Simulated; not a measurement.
Bh III, 105 electrons, occupied as [Rn] 5f13 6d4 7s1 7p1 (not the ground configuration).

Calculated with a radial shooting solver on a logarithmic mesh with Libxc functionals: scalar-relativistic Kohn-Sham, PBE, spin-unpolarised, spherical densities, finite nucleus; Fermi nuclear charge, rms radius 5.97 fm (estimated from 0.836 A^(1/3) + 0.57 fm).

Energy parts (eV):
part                       energy
total                 -1128649.92
kinetic                1439498.29
electron-nucleus      -2956259.50
Hartree                 405087.48
exchange-correlation    -16976.19

Orbitals (lengths in bohr, moments of r in powers of bohr; r(max) is where P^2 peaks):
[
 {"orbital": "1s", "occ.": "2", "eigenvalue (eV)": "-169894.6", "r(max)": "0.005940", "<r^4>": "8.308e-08"},
 {"orbital": "2s", "occ.": "2", "eigenvalue (eV)": "-33847.78", "r(max)": "0.03748", "<r^4>": "0.00001044"},
 {"orbital": "2p", "occ.": "6", "eigenvalue (eV)": "-26241.77", "r(max)": "0.03389", "<r^4>": "0.00001160"},
 {"orbital": "3s", "occ.": "2", "eigenvalue (eV)": "-8971.465", "r(max)": "0.1077", "<r^4>": "0.0003689"},
 {"orbital": "3p", "occ.": "6", "eigenvalue (eV)": "-6926.758", "r(max)": "0.1147", "<r^4>": "0.0005119"},
 {"orbital": "3d", "occ.": "10", "eigenvalue (eV)": "-5559.914", "r(max)": "0.09467", "<r^4>": "0.0004075"},
 {"orbital": "4s", "occ.": "2", "eigenvalue (eV)": "-2511.785", "r(max)": "0.2386", "<r^4>": "0.006967"},
 {"orbital": "4p", "occ.": "6", "eigenvalue (eV)": "-1848.595", "r(max)": "0.2632", "<r^4>": "0.01076"},
 {"orbital": "4d", "occ.": "10", "eigenvalue (eV)": "-1327.766", "r(max)": "0.2657", "<r^4>": "0.01311"},
 {"orbital": "4f", "occ.": "14", "eigenvalue (eV)": "-825.8196", "r(max)": "0.2250", "<r^4>": "0.01238"},
 {"orbital": "5s", "occ.": "2", "eigenvalue (eV)": "-638.7402", "r(max)": "0.4789", "<r^4>": "0.1053"},
 {"orbital": "5p", "occ.": "6", "eigenvalue (eV)": "-421.1241", "r(max)": "0.5428", "<r^4>": "0.1859"},
 {"orbital": "5d", "occ.": "10", "eigenvalue (eV)": "-235.7557", "r(max)": "0.5994", "<r^4>": "0.3316"},
 {"orbital": "6s", "occ.": "2", "eigenvalue (eV)": "-124.7722", "r(max)": "0.9695", "<r^4>": "2.051"},
 {"orbital": "6p", "occ.": "6", "eigenvalue (eV)": "-69.1879", "r(max)": "1.173", "<r^4>": "5.140"},
 {"orbital": "5f", "occ.": "13", "eigenvalue (eV)": "-65.1679", "r(max)": "0.6819", "<r^4>": "1.059"},
 {"orbital": "6d", "occ.": "4", "eigenvalue (eV)": "-25.9309", "r(max)": "1.552", "<r^4>": "24.59"},
 {"orbital": "7s", "occ.": "1", "eigenvalue (eV)": "-25.5127", "r(max)": "2.227", "<r^4>": "66.45"},
 {"orbital": "7p", "occ.": "1", "eigenvalue (eV)": "-15.3086", "r(max)": "2.956", "<r^4>": "215.0"}
]

The highest occupied level is 7p at -15.309 eV. The density falls to 0.001 e/bohr^3 at r = 4.41 bohr. The electron density at the nucleus is 2.567e+07 e/bohr^3 (large components only).

Time and hardware: the calculation behind this needed 0.15 s of wall time on one thread (processor not recorded).
